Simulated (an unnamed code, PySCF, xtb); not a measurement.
Noncovalent pair: C2H2 (SMILES C#C) (first 4 atoms) with H4OSi (SMILES O[SiH3]); geometry from B3LYP-D3(BJ)/def2-TZVP, rigid monomers moved along the line of their centres of mass till C1···H7 is 3.26 Å.
(charge 0, multiplicity 1):
```json
[
 {"atom": "C", "x (Å)": "0.1352", "y (Å)": "0.8027", "z (Å)": "0.5367"},
 {"atom": "C", "x (Å)": "0.2253", "y (Å)": "-0.3889", "z (Å)": "0.4559"},
 {"atom": "H", "x (Å)": "0.0585", "y (Å)": "1.8612", "z (Å)": "0.6060"},
 {"atom": "H", "x (Å)": "0.3089", "y (Å)": "-1.4465", "z (Å)": "0.3811"},
 {"atom": "O", "x (Å)": "-1.1919", "y (Å)": "-0.1479", "z (Å)": "4.4113"},
 {"atom": "Si", "x (Å)": "0.0996", "y (Å)": "-0.0944", "z (Å)": "5.4344"},
 {"atom": "H", "x (Å)": "-1.0025", "y (Å)": "-0.0757", "z (Å)": "3.4678"},
 {"atom": "H", "x (Å)": "1.0548", "y (Å)": "-1.2028", "z (Å)": "5.1790"},
 {"atom": "H", "x (Å)": "-0.4482", "y (Å)": "-0.2194", "z (Å)": "6.8005"},
 {"atom": "H", "x (Å)": "0.8481", "y (Å)": "1.1829", "z (Å)": "5.3143"}
]
```

Counterpoise-corrected where a basis set is named; no monomer relaxation. Rows marked so take none.

Frozen-core correlation. CBS(a, b) extrapolates the correlation energy as X⁻³ and adds the Hartree–Fock energy of set b. Rows in 3-21G, 6-31G*, STO-3G carry no dispersion term and start afresh at each structure (6-31G* with six Cartesian d functions).

Programs: unnamed code; PySCF for 3-21G rows, 6-31G* rows, STO-3G rows, the dispersion terms; xtb for the GFN methods. Each number belongs to the level named beside it.

| level | interaction energy (kcal/mol) |
|---|---|
| GFN2-xTB | -1.15 |
| HF/STO-3G (no counterpoise) | -0.55 |
| HF/3-21G (no counterpoise) | -2.00 |
| HF/6-31G* | -1.53 |
| B3LYP-D3(BJ)/def2-TZVPPD | -1.94 |
| B3LYP-D4/def2-TZVPPD | … |
| PBE0/def2-TZVPPD | -1.54 |
| SCS-MP2/aug-cc-pV(D+d)Z | -1.57 |
| MP2/CBS(aug-cc-pV(D+d)Z, aug-cc-pV(T+d)Z) + ΔCCSD(T)/aug-cc-pV(D+d)Z | … |

Complete the blanks.


- B3LYP-D4/def2-TZVPPD, interaction energy (kcal/mol): -1.87
- MP2/CBS(aug-cc-pV(D+d)Z, aug-cc-pV(T+d)Z) + ΔCCSD(T)/aug-cc-pV(D+d)Z, interaction energy (kcal/mol): -1.79
